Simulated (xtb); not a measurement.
H₂B, charge +1, singlet, from a rough starting geometry (a state made from the parent by changing its charge); GFN2-xTB in xtb.

Here is a job for xtb.
```
$ xtb mol.xyz --gfn 2 --chrg 1 --opt vtight --json

# file mol.xyz
3

B     -0.01999693     0.00755284     0.01180790
H     -1.13889026     0.02952667     0.04524123
H      1.19237799     0.01890427     0.00581861
```

What the program printed (banner, timings and long lists left out):

```
   ID    Z sym.   atoms
    1    5 B      1
    2    1 H      2, 3

           -------------------------------------------------
          |                Calculation Setup                |
           -------------------------------------------------

           -------------------------------------------------
          |                 G F N 2 - x T B                 |
           -------------------------------------------------

          ...................................................
          :                      SETUP                      :
          :.................................................:
          :  # basis functions                   6          :
          :  # atomic orbitals                   6          :
          :  # shells                            4          :
          :  # electrons                         4          :
          :  max. iterations                   250          :
          :  Hamiltonian                  GFN2-xTB          :
          :  restarted?                      false          :
          :  GBSA solvation                  false          :
          :  PC potential                    false          :
          :  electronic temp.          300.0000000     K    :
          :  accuracy                    1.0000000          :
          :  -> integral cutoff          0.2500000E+02      :
          :  -> integral neglect         0.1000000E-07      :
          :  -> SCF convergence          0.1000000E-05 Eh   :
          :  -> wf. convergence          0.1000000E-03 e    :
          :  Broyden damping             0.4000000          :
          :  net charge                          1          :
          :  unpaired electrons                  0          :
          ...................................................

 iter      E             dE          RMSdq      gap      omega  full diag
   1     -1.6304335 -0.163043E+01  0.218E+01    3.06       0.0  T
   2     -1.6489889 -0.185554E-01  0.134E+01    2.66       1.0  T
   3     -1.6490445 -0.555893E-04  0.710E-01    2.96       1.0  T
   4     -1.6497770 -0.732534E-03  0.174E-01    3.07       1.0  T
   5     -1.6497826 -0.561397E-05  0.104E-01    3.03       1.0  T
   6     -1.6497929 -0.103090E-04  0.548E-03    3.04      10.5  T
   7     -1.6497929 -0.893386E-08  0.653E-04    3.04      88.4  T
   8     -1.6497929 -0.364318E-09  0.399E-04    3.04     144.7  T

   *** convergence criteria satisfied after 8 iterations ***

         :::::::::::::::::::::::::::::::::::::::::::::::::::::
         ::                     SUMMARY                     ::
         :::::::::::::::::::::::::::::::::::::::::::::::::::::
         :: total energy              -1.624037769546 Eh    ::
         :: gradient norm              0.053202091720 Eh/a0 ::
         :: HOMO-LUMO gap              3.042061943566 eV    ::
         ::.................................................::
         :: SCC energy                -1.649792932180 Eh    ::
         :: -> isotropic ES            0.188299989379 Eh    ::
         :: -> anisotropic ES         -0.010642958104 Eh    ::
         :: -> anisotropic XC         -0.002783338390 Eh    ::
         :: -> dispersion             -0.000144266205 Eh    ::
         :: repulsion energy           0.025755162634 Eh    ::
         :: add. restraining           0.000000000000 Eh    ::
         :: total charge               1.000000000000 e     ::
         :::::::::::::::::::::::::::::::::::::::::::::::::::::

      -----------------------------------------------------------
     |                   =====================                   |
     |                        A N C O P T                        |
     |                   =====================                   |
     |               Approximate Normal Coordinate               |
     |                Rational Function Optimizer                |
      -----------------------------------------------------------
[...]
 * total energy  :    -1.6240378 Eh     change       -0.1434466E-09 Eh
 * total energy  :    -1.6257905 Eh     change       -0.1752768E-02 Eh
 * total energy  :    -1.6259605 Eh     change       -0.1699276E-03 Eh
 * total energy  :    -1.6259644 Eh     change       -0.3885019E-05 Eh
 * total energy  :    -1.6259656 Eh     change       -0.1228986E-05 Eh
 * total energy  :    -1.6259671 Eh     change       -0.1558796E-05 Eh
 * total energy  :    -1.6259673 Eh     change       -0.1313030E-06 Eh
 * total energy  :    -1.6259673 Eh     change       -0.3250708E-08 Eh
   *** GEOMETRY OPTIMIZATION CONVERGED AFTER 8 ITERATIONS ***
[...]

   *** convergence criteria satisfied after 3 iterations ***

         :::::::::::::::::::::::::::::::::::::::::::::::::::::
         ::                     SUMMARY                     ::
         :::::::::::::::::::::::::::::::::::::::::::::::::::::
         :: total energy              -1.625967272795 Eh    ::
         :: gradient norm              0.000003115580 Eh/a0 ::
         :: HOMO-LUMO gap              3.070051871008 eV    ::
         ::.................................................::
         :: SCC energy                -1.648254869125 Eh    ::
         :: -> isotropic ES            0.187691517620 Eh    ::
         :: -> anisotropic ES         -0.010833851039 Eh    ::
         :: -> anisotropic XC         -0.002701776798 Eh    ::
         :: -> dispersion             -0.000143849923 Eh    ::
         :: repulsion energy           0.022287596330 Eh    ::
         :: add. restraining           0.000000000000 Eh    ::
         :: total charge               1.000000000000 e     ::
         :::::::::::::::::::::::::::::::::::::::::::::::::::::

           -------------------------------------------------
          |                Property Printout                |
           -------------------------------------------------

    * Orbital Energies and Occupations

         #    Occupation            Energy/Eh            Energy/eV
      -------------------------------------------------------------
         1        2.0000           -0.8586103             -23.3640
         2        2.0000           -0.8537958             -23.2330 (HOMO)
         3                         -0.7409735             -20.1629 (LUMO)
         4                         -0.7409735             -20.1629
         5                         -0.2102993              -5.7225
         6                          0.2005484               5.4572
      -------------------------------------------------------------
                  HL-Gap            0.1128223 Eh            3.0701 eV
             Fermi-level           -0.7973847 Eh          -21.6979 eV

     #   Z          covCN         q      C6AA      α(0)
     1   5 B        1.874     0.549    29.125    11.364
     2   1 H        0.937     0.225     0.978     1.546
     3   1 H        0.937     0.225     0.978     1.546

 Mol. C6AA /au·bohr⁶  :         53.943213
 Mol. C8AA /au·bohr⁸  :       1666.645580
 Mol. α(0) /au        :         14.457140

Wiberg/Mayer (AO) data.
largest (>0.10) Wiberg bond orders for each atom

 ---------------------------------------------------------------------------
     #   Z sym  total        # sym  WBO       # sym  WBO       # sym  WBO
 ---------------------------------------------------------------------------
     1   5 B    1.896 --     2 H    0.948     3 H    0.948
     2   1 H    0.949 --     1 B    0.948
     3   1 H    0.949 --     1 B    0.948
 ---------------------------------------------------------------------------

Topologies differ in total number of bonds
Writing topology from bond orders to xtbtopo.mol

molecular dipole:
                 x           y           z       tot (Debye)
 q only:        0.021       0.035       0.040
   full:        0.021       0.035       0.040       0.145
molecular quadrupole (traceless):
                xx          xy          yy          xz          yz          zz
 q only:        2.221      -0.014      -1.111      -0.055       0.002      -1.110
  q+dip:        4.192      -0.028      -2.097      -0.105       0.003      -2.095
   full:        1.029      -0.006      -0.515      -0.025       0.002      -0.514

optimized geometry written to: xtbopt.xyz

           -------------------------------------------------
          | TOTAL ENERGY               -1.625967272795 Eh   |
          | GRADIENT NORM               0.000003115580 Eh/α |
          | HOMO-LUMO GAP               3.070051871008 eV   |
           -------------------------------------------------

normal termination of xtb
```
